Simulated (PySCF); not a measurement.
C2H9AlO2, neutral, multiplicity 1. Atoms are numbered in the order given.

```xyz
14

Al     0.1983    -0.0969    -0.1350
C      1.2253     1.5469    -0.4709
H      1.9560     1.3970    -1.2860
H      1.8091     1.8738     0.4086
H      0.5847     2.3923    -0.7800
C      1.0371    -1.7200     0.5840
H      1.7036    -1.4932     1.4348
H      1.6602    -2.2278    -0.1744
H      0.2941    -2.4567     0.9358
O     -1.2537    -0.3032    -1.1369
H     -1.4556    -1.0627    -1.6895
O     -1.1999     0.5542     1.1891
H     -1.8678     0.3542     0.4843
H     -1.2077     1.5137     1.3246
```

The structure is a stationary point at B3LYP-D3(BJ)/def2-SVP. The structure was generated by enumeration; whether it is a known compound was not checked. Other conformers were not sampled.

Level of theory: TDA-PBE/def2-SVPD (PySCF).

Vertical excitations. Isolated molecule, no solvent.

```csv
state,energy (eV),λ (nm),f,main pairs
S1,4.82,257,0.032,HOMO→LUMO 99 %
S2,5.74,216,0.029,HOMO→LUMO+1 99 %
S3,5.94,209,0.066,HOMO−1→LUMO 98 %
S4,6.07,204,0.011,HOMO−2→LUMO 98 %
S5,6.33,196,0.038,HOMO→LUMO+2 99 %
S6,6.73,184,0.004,HOMO→LUMO+3 94 %
S7,6.90,180,0.037,HOMO−1→LUMO+1 88 %
S8,7.02,177,0.008,"HOMO−2→LUMO+1 73 %, HOMO−3→LUMO 26 %"
S9,7.04,176,0.011,"HOMO−3→LUMO 67 %, HOMO−2→LUMO+1 25 %"
S10,7.22,172,0.012,HOMO→LUMO+4 97 %
T1,4.69,264,0,HOMO→LUMO 100 %
T2,5.61,221,0,HOMO→LUMO+1 99 %
T3,5.76,215,0,HOMO−1→LUMO 99 %
T4,5.96,208,0,HOMO−2→LUMO 98 %
```
Triplets are in the Tamm–Dancoff approximation.
